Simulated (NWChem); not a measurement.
System: AlNH6; SMILES of its parts N.[AlH3]

```xyz
8

Al     0.0000     0.0000    -0.8114
H      1.1200     1.1200    -1.0698
H      0.4099    -1.5299    -1.0698
H     -1.5299     0.4099    -1.0698
N      0.0000     0.0000     1.2784
H     -0.6726    -0.6726     1.6476
H     -0.2462     0.9188     1.6476
H      0.9188    -0.2462     1.6476
```
Atoms are numbered in this order, from 1.

Coordinates come from a B3LYP/6-31G* (spherical d) optimisation.

Task: List the 4 lowest vertical singlet excitations from PBE/def2-SVP, TDA (NWChem).

Result: 
```json
[
 {"state": "S1", "energy (eV)": "5.33", "oscillator strength": "0.003", "leading excitation (squared amplitude)": "HOMO → LUMO (1.00)"},
 {"state": "S2", "energy (eV)": "5.33", "oscillator strength": "0.003", "leading excitation (squared amplitude)": "HOMO−1 → LUMO (1.00)"},
 {"state": "S3", "energy (eV)": "7.30", "oscillator strength": "0.000", "leading excitation (squared amplitude)": "HOMO → LUMO+1 (0.83)"},
 {"state": "S4", "energy (eV)": "7.30", "oscillator strength": "0.000", "leading excitation (squared amplitude)": "HOMO−1 → LUMO+1 (0.83)"}
]
```
